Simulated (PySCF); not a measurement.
Al2(mu-F)2(Cl)4 (Al₂Cl₄F₂), SMILES [F][Al]([Cl])[Cl].[F][Al]([Cl])[Cl] (of the two monomers; the molecule is their bridged dimer), neutral, multiplicity 1.

Geometry: B3LYP-D3(BJ)/def2-SVP. The isomer is the one that the SMILES or the coordinates give; other isomers of the formula were not compared.

Computed with PySCF 2.14.0 with C-PCM-ωB97X/def2-SVP.

The values are the electrostatic part of the solvation free energy, E(continuum) − E(gas) at the gas-phase geometry, in a cavity of scaled van der Waals radii (PySCF's table); cavitation and dispersion terms are not included. A continuum can't describe solvent molecules that bind to the metal. In vacuum the orbital gap is 13.15 eV. The dipole moment in vacuum is 0.00 D.

| solvent | ε | ΔG(elec) (kcal/mol) | dipole (D) | gap (eV) |
|---|---|---|---|---|
| water | 78.36 | -7.2 | 0.00 | 13.42 |
| N,N-dimethylformamide | 37.22 | -7.1 | 0.00 | 13.41 |
| toluene | 2.37 | -4.0 | 0.00 | 13.30 |
